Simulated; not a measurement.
Exchange energies: the exact (Fock) value of the Kohn-Sham orbitals and density-functional approximations, as 100 (|E| - |E exact|)/|E exact|, negative where the magnitude is too small. Species: Ag19+ [Ar] 3d10; Lu2+ [Xe] 4f14 6s1; Co4+ [Ar] 3d5. Method: non-relativistic Kohn-Sham, PBE, spin-polarised, spherical densities, point nucleus; computed with a radial shooting solver on a logarithmic mesh with Libxc functionals. Every spin shell is full or empty, so the densities are truly spherical. Functionals are evaluated on that one density, not self-consistently.

functional          Ag19+      Lu2+      Co4+
exact (hartree)  -128.157  -282.129  -56.6147
LDA                 -5.60     -3.82     -6.50
PBEsol              -2.67     -1.67     -2.92
RPBE                -0.38     +0.01     -0.12
PW91                -0.25     +0.27     -0.07
PW86                -0.36     -0.11     +0.18
OPTX                +0.97     +1.97     +0.55
AM05                -5.08     -3.59     -5.82
G96                 +0.17     +0.68     +0.23
EV93                -0.18     -0.25     +0.42
APBE                +0.12     +0.50     +0.45
r2SCAN              -0.18     +0.01     -0.01
MS2                 -0.72     -0.45     -0.25
Tao-Mo              -0.95     -0.62     -0.50
MVS                 -0.05     +0.21     -0.06

Cost: 3 timed runs behind this needed 0.21 to 0.42 s of wall time each, on one thread (processor not recorded).
